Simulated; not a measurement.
Reaction (redistribution): `[CH3][Ge]([Cl])([Cl])[Cl]` + `CB(C)[SiH3]` → `[CH3][Ge]([SiH3])([Cl])[Cl]` + `CB(C)Cl`

Computed with an electronic-structure code on PBE0-D4/def2-TZVP structures; ΔE is electronic, products minus reactants. CCSD(T)/CBS adds triple-zeta CCSD(T) − MP2 to the extrapolated MP2 energy (def2 sets, frozen cores). Functionals use def2-TZVPP. B3LYP here is the variant with VWN-RPA as its local correlation; programs differ in this. For Ge outer-core shells are correlated without core-valence functions, which leaves a few kJ/mol of doubt a bond. Scalar relativity is left out up to krypton.

(1) Is it downhill or uphill in electronic energy at CCSD(T)/CBS, and by how much? (Best estimate.)

(2) What do these levels give: BLYP-D4, r2SCANh-D4, ωB97M-V, B2PLYP, revPBE, r2SCAN, B3LYP, CAM-B3LYP, SCS-MP2/def2-TZVPP, HF/def2-QZVPP, MP2/def2-QZVPP, SCS-MP2/def2-QZVPP? (Estimate.)

Largest T1 diagnostic among the species: 0.011.

Answers

(1) The calculation gave: Downhill: ΔE = -0.75 eV.

(2) Computed: BLYP-D4 -0.74, r2SCANh-D4 -0.73, ωB97M-V -0.74, B2PLYP -0.74, revPBE -0.73, r2SCAN -0.73, B3LYP -0.74, CAM-B3LYP -0.73, SCS-MP2/def2-TZVPP -0.73, HF/def2-QZVPP -0.67, MP2/def2-QZVPP -0.77, SCS-MP2/def2-QZVPP -0.74 eV.

In def2-TZVPP, CCSD(T) changes the Hartree–Fock value by −0.06 eV (the triples alone add −0.01 eV) and MP2 changes it by −0.09 eV. Leaving LDA and LC-ωPBE aside and taking each functional with its dispersion term where it has one, the values, not all of them listed here, spread over 0.07 eV, from PBE-D4 to B97M-V. LDA lies −0.04 eV from PBE without D4.

Wall times of runs on species here (8 to 13 atoms): BLYP-D4/def2-TZVPP single point (4 runs), 1.4 to 5.5 s each on 2 to 4 threads, plus one NVIDIA H100 GPU for one of the runs; PBE0-D4/def2-TZVP vibrational analysis (4 runs), 86 s to 2.7 min each on 2 to 4 threads, plus one NVIDIA H100 GPU for one of the runs. They ran on various AMD EPYC and Arm Neoverse processors. The hosts and some GPUs were shared, so the times are rough. The program was a development build.
